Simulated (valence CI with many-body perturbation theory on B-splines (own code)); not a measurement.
E1 line list for Ds78+

Method: configuration interaction combined with many-body perturbation theory (CI+MBPT): four valence electrons over a frozen Dirac-Fock core [Ar] 3d10, a basis of 11 s, 11 p, 10 d, 8 f, 5 g, 2 h functions for each j, with the one-electron correlation potential Σ1, the two-electron term Σ2, the three-electron term Σ3, Breit, model QED; selected CI, second order for the rest, scaled by the run's own slope (own B-spline code, finite nucleus).

The last digits are not significant, and no measured levels were compared; by estimate large intervals hold to a few tenths of a per cent, small ones and those within an open d or f shell to about a per cent. Among the levels kept, up to 590 cm⁻¹ of a level comes from second order outside the variational space, and about a tenth of that is noise between levels of different J, which matters for small intervals.

Lines 201 to 250 of 573 in falling wavelength, among levels below 211.54 Ry, chosen from the strongest by gf and those to the six lowest levels. Wavelengths and rates use the calculated energies. Electric multipoles are in the length gauge with retardation, E1 and E2 with the static RPA response of the core. Weak lines are less certain than strong ones. Lines between different terms over intervals too small for the method are left out, as are lines whose strength nearly cancels. Where a level lies close to another of its J and parity, the split of strength between their lines is uncertain. The highest levels of a list are the least certain.

Levels are named by their leading jj configuration (3d3/2^4 stands for four electrons in 3d with j = 3/2), which in mixed levels can hold well under half, so a name can repeat and another be missing. Letters in brackets count levels of one name in rising energy.

```
λ vac (Å)                           Upper                           Lower   A (s⁻¹)  S (a.u.) with core polarisation  S without
    27.45          (4s 4p1/2 4d5/2^2) J=5  (4s 4p1/2 4p3/2 4d5/2) J=4 [b]  1.34e+12                         1.50e-01   1.56e-01
    27.43          (4s 4p1/2 4d5/2^2) J=0  (4s 4p1/2 4p3/2 4d5/2) J=1 [b]  2.29e+12                         2.33e-02   2.42e-02
    27.42      (4s 4p1/2 4d3/2 4d5/2) J=0  (4s 4p1/2 4p3/2 4d3/2) J=1 [b]  1.11e+12                         1.13e-02   1.18e-02
    27.42          (4s^2 4p1/2 4f5/2) J=2          (4s^2 4p1/2 4d3/2) J=1  1.07e+12                         5.43e-02   5.64e-02
    27.40  (4s 4p1/2 4d3/2 4d5/2) J=2 [b]  (4s 4p1/2 4p3/2 4d3/2) J=2 [b]  1.11e+12                         5.65e-02   5.87e-02
    27.37  (4s 4p1/2 4d3/2 4d5/2) J=3 [a]  (4s 4p1/2 4p3/2 4d3/2) J=2 [a]  4.43e+11                         3.14e-02   3.26e-02
    27.35  (4s 4p1/2 4d3/2 4d5/2) J=4 [b]      (4s 4p1/2 4p3/2 4d3/2) J=4  3.03e+11                         2.75e-02   2.86e-02
    27.33      (4s 4p1/2 4d5/2^2) J=1 [b]  (4s 4p1/2 4p3/2 4d5/2) J=2 [c]  2.09e+12                         6.31e-02   6.56e-02
    27.32          (4s^2 4p1/2 4d5/2) J=2          (4s^2 4p1/2 4p3/2) J=2  2.65e+11                         1.33e-02   1.39e-02
    27.29  (4s 4p1/2 4p3/2 4d5/2) J=3 [b]          (4s 4p1/2 4p3/2^2) J=3  1.31e+12                         9.21e-02   9.57e-02
    27.29          (4s^2 4d3/2 4f7/2) J=2  (4s 4p1/2 4p3/2 4d5/2) J=1 [b]  2.89e+11                         1.45e-02   1.51e-02
    27.27  (4s 4p1/2 4p3/2 4d5/2) J=2 [a]      (4s 4p1/2 4p3/2^2) J=2 [a]  1.34e+12                         6.73e-02   6.99e-02
    27.27  (4s 4p1/2 4p3/2 4f5/2) J=2 [d]  (4s 4p1/2 4p3/2 4d3/2) J=1 [d]  1.86e+12                         9.33e-02   9.69e-02
    27.26  (4s 4p1/2 4p3/2 4d5/2) J=1 [c]      (4s 4p1/2 4p3/2^2) J=1 [b]  4.41e+11                         1.32e-02   1.37e-02
    27.26  (4s 4p1/2 4p3/2 4f5/2) J=1 [c]  (4s 4p1/2 4p3/2 4d3/2) J=0 [b]  1.26e+12                         3.79e-02   3.94e-02
    27.24          (4s^2 4d3/2 4f5/2) J=2              (4s^2 4d3/2^2) J=2  7.36e+11                         3.67e-02   3.81e-02
    27.24      (4s 4p1/2 4p3/2 4d5/2) J=0      (4s 4p1/2 4p3/2^2) J=1 [b]  1.94e+12                         1.94e-02   2.02e-02
    27.24       (4p1/2^2 4p3/2 4d5/2) J=1           (4p1/2^2 4p3/2^2) J=0  1.72e+12                         5.14e-02   5.33e-02
    27.23          (4s^2 4d3/2 4d5/2) J=2          (4s^2 4p3/2 4d3/2) J=2  1.15e+12                         5.71e-02   5.93e-02
    27.22      (4s 4p1/2 4d5/2^2) J=1 [b]      (4s 4p1/2 4p3/2 4d5/2) J=0  4.28e+11                         1.28e-02   1.32e-02
    27.20  (4s 4p1/2 4d3/2 4d5/2) J=1 [b]  (4s 4p1/2 4p3/2 4d3/2) J=2 [b]  5.50e+11                         1.64e-02   1.70e-02
    27.19      (4s 4p1/2 4d5/2^2) J=1 [b]  (4s 4p1/2 4p3/2 4d5/2) J=1 [c]  9.60e+11                         2.86e-02   2.97e-02
    27.18          (4s^2 4p1/2 4d5/2) J=3          (4s^2 4p1/2 4p3/2) J=2  1.88e+12                         1.31e-01   1.36e-01
    27.14      (4s 4p1/2 4d5/2^2) J=4 [b]  (4s 4p1/2 4p3/2 4d5/2) J=4 [c]  8.49e+11                         7.54e-02   7.83e-02
    27.13       (4p1/2^2 4d3/2 4d5/2) J=2       (4p1/2^2 4p3/2 4d3/2) J=2  9.34e+11                         4.61e-02   4.78e-02
    27.13  (4s 4p1/2 4d3/2 4d5/2) J=2 [a]  (4s 4p1/2 4p3/2 4d3/2) J=2 [a]  9.71e+11                         4.79e-02   4.97e-02
    27.13  (4s 4p1/2 4p3/2 4d5/2) J=2 [c]      (4s 4p1/2 4p3/2^2) J=1 [b]  3.79e+11                         1.87e-02   1.94e-02
    27.12      (4s 4p1/2 4d5/2^2) J=2 [b]  (4s 4p1/2 4p3/2 4d5/2) J=1 [b]  3.72e+11                         1.83e-02   1.90e-02
    27.08      (4s 4p1/2 4d5/2^2) J=3 [a]  (4s 4p1/2 4p3/2 4d5/2) J=2 [b]  4.49e+11                         3.08e-02   3.19e-02
    27.06  (4s 4p1/2 4d3/2 4d5/2) J=2 [a]  (4s 4p1/2 4p3/2 4d3/2) J=1 [a]  5.28e+11                         2.58e-02   2.68e-02
    27.05          (4s 4p1/2^2 4d5/2) J=3          (4s 4p1/2^2 4p3/2) J=2  1.79e+12                         1.23e-01   1.27e-01
    27.03  (4s 4p1/2 4p3/2 4f5/2) J=1 [b]  (4s 4p1/2 4p3/2 4d3/2) J=1 [c]  7.71e+11                         2.26e-02   2.34e-02
    27.03  (4s 4p1/2 4p3/2 4d5/2) J=1 [c]      (4s 4p1/2 4p3/2^2) J=1 [a]  1.76e+12                         5.15e-02   5.35e-02
    27.02  (4s 4p1/2 4p3/2 4d5/2) J=4 [b]          (4s 4p1/2 4p3/2^2) J=3  1.11e+12                         9.73e-02   1.01e-01
    27.01      (4s 4p1/2 4d5/2^2) J=2 [a]  (4s 4p1/2 4p3/2 4d5/2) J=3 [a]  4.62e+11                         2.25e-02   2.33e-02
    26.98  (4s 4p1/2 4d3/2 4d5/2) J=3 [c]  (4s 4p1/2 4p3/2 4d3/2) J=2 [c]  2.01e+11                         1.36e-02   1.41e-02
    26.97  (4s 4p1/2 4p3/2 4f5/2) J=1 [b]  (4s 4p1/2 4p3/2 4d3/2) J=2 [c]  4.97e+11                         1.44e-02   1.50e-02
    26.96              (4s^2 4d5/2^2) J=0          (4s^2 4p3/2 4d5/2) J=1  4.48e+12                         4.33e-02   4.50e-02
    26.96  (4s 4p1/2 4d3/2 4d5/2) J=2 [c]  (4s 4p1/2 4p3/2 4d3/2) J=1 [c]  9.23e+11                         4.46e-02   4.63e-02
    26.96  (4s 4p1/2 4p3/2 4d5/2) J=2 [c]      (4s 4p1/2 4p3/2^2) J=2 [b]  3.92e+11                         1.90e-02   1.97e-02
    26.96      (4s 4p1/2 4d5/2^2) J=3 [a]  (4s 4p1/2 4p3/2 4d5/2) J=4 [b]  1.90e+11                         1.29e-02   1.34e-02
    26.93          (4s^2 4d3/2 4d5/2) J=1          (4s^2 4p3/2 4d3/2) J=1  1.38e+12                         4.00e-02   4.16e-02
    26.93          (4s^2 4p3/2 4d5/2) J=1              (4s^2 4p3/2^2) J=0  2.19e+12                         6.32e-02   6.57e-02
    26.93          (4s^2 4d3/2 4d5/2) J=1          (4s^2 4p3/2 4d3/2) J=0  5.77e+11                         1.67e-02   1.73e-02
    26.92          (4s^2 4d3/2 4f5/2) J=1              (4s^2 4d3/2^2) J=0  1.23e+12                         3.56e-02   3.70e-02
    26.92          (4s^2 4p1/2 4d5/2) J=2          (4s^2 4p1/2 4p3/2) J=1  2.00e+12                         9.65e-02   1.00e-01
    26.91  (4s 4p1/2 4p3/2 4d5/2) J=2 [b]          (4s 4p1/2 4p3/2^2) J=3  4.02e+11                         1.93e-02   2.01e-02
    26.90  (4s 4p1/2 4p3/2 4f7/2) J=3 [a]  (4s 4p1/2 4p3/2 4d3/2) J=2 [d]  3.48e+11                         2.34e-02   2.43e-02
    26.90  (4s 4p1/2 4p3/2 4d5/2) J=2 [c]      (4s 4p1/2 4p3/2^2) J=1 [a]  1.24e+12                         5.95e-02   6.18e-02
    26.88  (4s 4p1/2 4p3/2 4f5/2) J=3 [c]  (4s 4p1/2 4p3/2 4d3/2) J=2 [c]  1.48e+12                         9.95e-02   1.03e-01
```

The calculation behind this took 2.2 min of wall time on one thread of Arm Neoverse V2. The host was shared with other jobs.
